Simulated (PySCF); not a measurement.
**Finite-field polarisability of Au²⁺ (gold, charge +2)**

[Xe] 4f14 5d9, 2D determinant. All numbers are calculated (PySCF 2.14, scalar relativity through the core potential, in aug-cc-pVDZ-PP with ECP60MDF (5s5p4d2f, 54 functions)). Frozen: 5s2 5p6. Energy changes in a uniform field (μhartree):

| axis | F (au) | HF | MP2 | CCSD | CCSD(T) |
| --- | --- | --- | --- | --- | --- |
| x | 0.0052 | -100.144 | -103.036 | -103.187 | -103.908 |
| x | 0.0104 | -400.677 | -412.302 | -412.915 | -415.803 |
| z | 0.005 | -98.054 | -101.145 | -101.197 | -101.920 |
| z | 0.01 | -392.286 | -404.658 | -404.867 | -407.764 |

By symmetry the remaining axis equals x.

Problem. Derive α along x at CCSD(T) from the two fields.

Solution. With ΔE = −αF²/2 − γF⁴/24, α = −(16 ΔE(F) − ΔE(2F))/(6F²) = 7.684 bohr³.

Problem. And the mean polarisability at each level?

Solution. The components xx, yy, zz at CCSD(T) are 7.684, 7.684, 8.153, the third axis being equal by symmetry to one of the two computed. Means: HF 7.552, MP2 7.777, CCSD 7.786, CCSD(T) 7.841 bohr³.

Spin-orbit coupling, absent here, splits the open shell strongly.

A double-zeta set is small for polarisabilities.
